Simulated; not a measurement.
Reactions of CH6BFSSi (`C[SiH2]B(F)S`).

Computed with an electronic-structure code on PBE0-D4/def2-TZVP structures; ΔE is electronic, products minus reactants. CCSD(T)/CBS adds triple-zeta CCSD(T) − MP2 to the extrapolated MP2 energy (def2 sets, frozen cores). This one scheme is used for every species. DFT in def2-TZVPP. B3LYP here is the variant with VWN-RPA as its local correlation; programs differ in this. For Ga, Se outer-core shells are correlated without core-valence functions, which leaves a few kJ/mol of doubt a bond. Scalar relativity is left out up to krypton. One conformer a species, not always the lowest.

```json
{"reaction": "`C[SiH2]B(F)S` + CH₃OH → `OCB(F)S` + `C[SiH3]`", "B3LYP-D4 (kJ/mol)": "-18", "PBE-D4 (kJ/mol)": "-12", "ωB97M-V (kJ/mol)": "-24"}
{"reaction": "`C[SiH2]B(F)S` + `CBS` → `CBS[SiH2]C` + `FBS`", "B3LYP-D4 (kJ/mol)": "-75", "PBE-D4 (kJ/mol)": "-68", "ωB97M-V (kJ/mol)": "-79"}
{"reaction": "`C[SiH2]B(F)S` + `NCF` → `C[SiH2]NCF` + `FBS`", "B3LYP-D4 (kJ/mol)": "-64", "PBE-D4 (kJ/mol)": "-48", "ωB97M-V (kJ/mol)": "-68"}
{"reaction": "`C[SiH2]B(F)S` + `CC[SeH]` → `CC[Se][SiH2]C` + `FBS`", "B3LYP-D4 (kJ/mol)": "-82", "PBE-D4 (kJ/mol)": "-75", "ωB97M-V (kJ/mol)": "-84"}
{"reaction": "`C[SiH2]B(F)S` + `OB(O)O` → `C[SiH2]OB(O)O` + `FBS`", "B3LYP-D4 (kJ/mol)": "-119", "PBE-D4 (kJ/mol)": "-96", "ωB97M-V (kJ/mol)": "-121"}
{"reaction": "`C[SiH2]B(F)S` + `OC(F)(F)F` → `C[SiH2]OC(F)(F)F` + `FBS`", "B3LYP-D4 (kJ/mol)": "-117", "PBE-D4 (kJ/mol)": "-94", "ωB97M-V (kJ/mol)": "-119"}
{"reaction": "`C[SiH2]B(F)S` + `[SH][GaH2]` → `C[SiH2][S][GaH2]` + `FBS`", "B3LYP-D4 (kJ/mol)": "-84", "PBE-D4 (kJ/mol)": "-76", "ωB97M-V (kJ/mol)": "-87"}
```

(1) Give the CCSD(T)/CBS values in the same order. (An estimate is asked.)

Largest T1 diagnostic: 0.014, for `FBS`.

## Answers

(1) The program gave: -18, -78, -66, -86, -118, -116, -88 kJ/mol.

Wall-clock times of runs on species here (5 to 15 atoms): PBE-D4/def2-TZVPP single point (17 runs), 0.7 to 7 s each on 2 to 4 threads, plus one NVIDIA H100 GPU for 3 of the runs; PBE0-D4/def2-TZVP vibrational analysis (12 runs), 15 s to 4.5 min each on 2 to 4 threads, plus one NVIDIA H100 GPU for one of the runs. They ran on various AMD EPYC and Arm Neoverse processors (where recorded). Some hosts and some GPUs were shared with other jobs. The program was a development build.
